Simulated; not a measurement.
`[CH3][AlH][Se]C` + `[GaH3]` → `C[Se][GaH2]` + `[CH3][AlH2]`  (formal exchange of groups at the Se–Al bond)

Gas-phase electronic energies from the program, PBE0-D4/def2-TZVP geometries. CBS: MP2 limit from def2 TZ/QZ plus the TZ coupled-cluster correction, frozen cores. This one scheme is used for every species. DFT in def2-TZVPP. B3LYP here is the variant with VWN-RPA as its local correlation; programs differ in this. HSE06 is defined as in plane-wave codes. For Ga, Se outer-core shells are correlated without core-valence functions, which leaves a few kJ/mol of doubt a bond. Scalar relativity is left out up to krypton. Each species was taken in one conformer, which may not be the lowest.

Problem. Is it downhill or uphill in electronic energy at CCSD(T)/CBS, and by how much? (Estimate.)

Solution. The calculation gave: Uphill: ΔE = +1.7 kcal/mol.

Problem. What do these levels give: r2SCAN-D4, B3LYP-D4, r2SCANh-D4, HSE06-D4, ωB97X-V, B2PLYP, r2SCAN, B3LYP, CCSD/def2-SVP, CCSD(T)/def2-SVP, HF/def2-QZVPP, MP2/def2-QZVPP? (Best estimate.)

Solution. The program gave: r2SCAN-D4 2.2, B3LYP-D4 1.5, r2SCANh-D4 2.3, HSE06-D4 2.1, ωB97X-V 2.4, B2PLYP 1.5, r2SCAN 2.0, B3LYP 1.2, CCSD/def2-SVP 1.9, CCSD(T)/def2-SVP 1.8, HF/def2-QZVPP 2.2, MP2/def2-QZVPP 2.0 kcal/mol.

Largest T1 diagnostic among the species: 0.013.

From BLYP to BHLYP (50 % exact exchange), in def2-TZVPP and without D4, ΔE moves by +1.1 kcal/mol. Leaving LDA and LC-ωPBE aside and taking each functional with its dispersion term where it has one, the values, not all of them listed here, spread over 1.6 kcal/mol, from BLYP-D4 to ωB97M-V.

Wall-clock times of runs on species here (4 to 11 atoms): HSE06-D4/def2-TZVPP single point (2 runs), 1 to 1.6 s each on 2 threads; CCSD(T)/def2-SVP single point (4 runs), 0.55 to 7 s each on 2 to 4 threads; wB97M-V/def2-TZVPP single point (4 runs), 2.8 to 14 s each on 2 to 4 threads; CCSD(T)/def2-QZVPP single point (2 runs), 29 s to 6.2 min each on 2 threads. The processor was Arm Neoverse V1 (where recorded). Some hosts were shared with other jobs. The program was a development build.
